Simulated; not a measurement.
Problem. Method: scalar-relativistic Kohn-Sham, LDA (Slater exchange, Perdew-Wang correlation), spin-polarised, spherical densities, point nucleus; open shells are filled with parallel spins first (spin-orbit coupling, left out, can overturn this in heavy ions); computed with a radial shooting solver on a logarithmic mesh with Libxc functionals. Each species is in its NIST ground configuration. Rank Sr2+, Ca2+, Mg2+, Be2+, Ba2+, Ra2+ by radius at which the density is 0.001 e/bohr^3 (bohr), largest first.

Solution. Ra2+ 3.92, Ba2+ 3.74, Sr2+ 3.33, Ca2+ 2.99, Mg2+ 2.21, Be2+ 1.48.

Time and hardware: 12 timed runs behind this needed 0.04 to 0.43 s of wall time each (median 0.18 s), on one thread (processor not recorded).
